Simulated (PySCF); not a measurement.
Isomers of C4H4F2O3, one GFN2-xTB conformer each. Single-point energies are computed at PBE0/pcSseg-1 (PySCF, gas phase, no added dispersion term), electronic only.

Question: Rank them by PBE0/pcSseg-1 energy, lowest first (kcal/mol).
A. `C[C@@H]1OC(=O)OC1(F)F`
B. `[O:1]=[C:2]1[O:3][CH2:4][C@H:5]([CH:6]([F:7])[F:8])[O:9]1` with C4–C5–C6–F7 78°
C. `[CH2:1]=[C:2]([O:3][CH:4]([F:5])[F:6])[C:7](=[O:8])[OH:9]` with C1–C2–O3–C4 -157°, C2–O3–C4–F5 165°, C1–C2–C7–O8 -159°, C2–C7–O9–H -179°
D. `[O:1]=[C:2]1[CH2:3][C@@H:4]([O:5][CH:6]([F:7])[F:8])[O:9]1` with C3–C4–O5–C6 168°, C4–O5–C6–F7 70°
E. `[O:1]=[C:2]1[O:3][CH2:4][CH2:5][C:6]([F:7])([F:8])[O:9]1` with O1–C2–O3–C4 178°, C2–O3–C4–C5 35°, O3–C4–C5–C6 -56°, C4–C5–C6–F7 172°

Answer: A (0.0), E (5.7), B (12.5), D (23.5), C (26.2).

As drawn, the highest has an O–H bond and a C=C bond outside aromatic rings, which the lowest lacks. GFN2-xTB itself gives, in the same order: 0.0, 4.6, 9.9, 32.2, 39.8. Both levels put the same isomer lowest; measured from each level's own lowest isomer, the values differ by up to 13.6 kcal/mol (C=C(OC(F)F)C(=O)O: 39.8 against 26.2).

Question: Which frontier levels, dipoles and rotational constants go with these structures?

Answer: 
```
               SMILES  HOMO (eV, PBE0/pcSseg-1)  LUMO (eV)  dipole (D)       A, B, C (MHz)
C[C@@H]1OC(=O)OC1(F)F                     -9.48       0.36        4.15    2489, 1587, 1215
     O=C1OCCC(F)(F)O1                     -9.10       0.40        5.31    2747, 1507, 1192
 O=C1OC[C@H](C(F)F)O1                     -9.00       0.70        4.29    3758, 1073, 1024
O=C1C[C@@H](OC(F)F)O1                     -8.74      -0.30        2.22  4635, 815.0, 803.0
    C=C(OC(F)F)C(=O)O                     -7.95      -1.73        3.22   2939, 1185, 965.2
```

Time and hardware: 5 timed runs behind this (PBE0/pcSseg-1 NMR shielding; inputs of 13 atoms) needed 22 to 56 s of wall time each (median 25 s), on one thread of Arm Neoverse V1 or Intel Xeon Platinum 8488C (where recorded). Some hosts were shared, so the times are rough.
